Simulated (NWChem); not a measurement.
|  | SMILES | formula | geometry optimised at |
|---|---|---|---|
| A | [SiH3][Si][SiH3] | Si3H6, singlet | PBE0/def2-SVP |
| B | N[Se]F | NH2SeF | PBE0/def2-SVP |
| C | [NH2][Be][F] | BeNH2F | PBE0/def2-SVP |
| D | [SiH3][Pb][SiH3] | PbSi2H6, singlet | PBE0/def2-SVP |

Rank by vertical ionisation energy (ΔSCF), lowest first, as NWChem gives it at PBE/def2-SVP; def2 core potentials past Kr. Flexible species stand in one conformer each, which need not be the lowest.

D (8.12 eV), A (8.40 eV), B (8.83 eV), C (10.13 eV)
